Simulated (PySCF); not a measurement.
# Radial density of No (nobelium, neutral)

UHF, [Rn] 5f13 6d1 7s2, one real determinant (an excited configuration). Computed with PySCF 2.14 in cc-pVDZ-X2C, with scalar relativity by spin-free X2C-1e.

```json
{"r (bohr)": "0.0111", "4πr²ρ (e/bohr)": "139.1", "4πr²(ρα − ρβ)": "-0.0004"}
{"r (bohr)": "0.0187", "4πr²ρ (e/bohr)": "143.2", "4πr²(ρα − ρβ)": "-0.0006"}
{"r (bohr)": "0.0314", "4πr²ρ (e/bohr)": "203.9", "4πr²(ρα − ρβ)": "0.0016"}
{"r (bohr)": "0.0529", "4πr²ρ (e/bohr)": "172.7", "4πr²(ρα − ρβ)": "0.0129"}
{"r (bohr)": "0.0889", "4πr²ρ (e/bohr)": "193.5", "4πr²(ρα − ρβ)": "0.0603"}
{"r (bohr)": "0.150", "4πr²ρ (e/bohr)": "147.4", "4πr²(ρα − ρβ)": "0.2578"}
{"r (bohr)": "0.252", "4πr²ρ (e/bohr)": "153.1", "4πr²(ρα − ρβ)": "0.2544"}
{"r (bohr)": "0.423", "4πr²ρ (e/bohr)": "61.51", "4πr²(ρα − ρβ)": "0.1251"}
{"r (bohr)": "0.712", "4πr²ρ (e/bohr)": "48.39", "4πr²(ρα − ρβ)": "1.1828"}
{"r (bohr)": "1.20", "4πr²ρ (e/bohr)": "18.85", "4πr²(ρα − ρβ)": "0.7522"}
{"r (bohr)": "2.01", "4πr²ρ (e/bohr)": "4.268", "4πr²(ρα − ρβ)": "0.4765"}
{"r (bohr)": "3.39", "4πr²ρ (e/bohr)": "0.9880", "4πr²(ρα − ρβ)": "0.2449"}
{"r (bohr)": "5.70", "4πr²ρ (e/bohr)": "0.2164", "4πr²(ρα − ρβ)": "0.0294"}
{"r (bohr)": "9.58", "4πr²ρ (e/bohr)": "0.004231", "4πr²(ρα − ρβ)": "-0.0005"}
```

Densities and radii are taken from the X2C orbitals without a picture-change correction, which distorts them close to the nucleus.

⟨L²⟩ = 18.06 against 30 for a pure H term, so this real determinant mixes terms. Spin-orbit coupling, absent here, splits the open shell strongly.
